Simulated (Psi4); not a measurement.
The Psi4 input:
```
memory 2 GB

molecule mol {
0 1
  O    -1.308581    0.550192    0.031692
  Se    0.014599   -0.288555   -0.024170
  O     1.246535    0.676168    0.071032
}

set basis cc-pvqz
set reference rhf

energy('scf')
print_variables()
```

Task: Estimate the nuclear repulsion energy that HF/cc-pVQZ (Psi4) returns for this input.

Result: 196.8741 Eh

Task: Give the dipole moment at the level HF/cc-pVQZ.

Result: 3.56 D
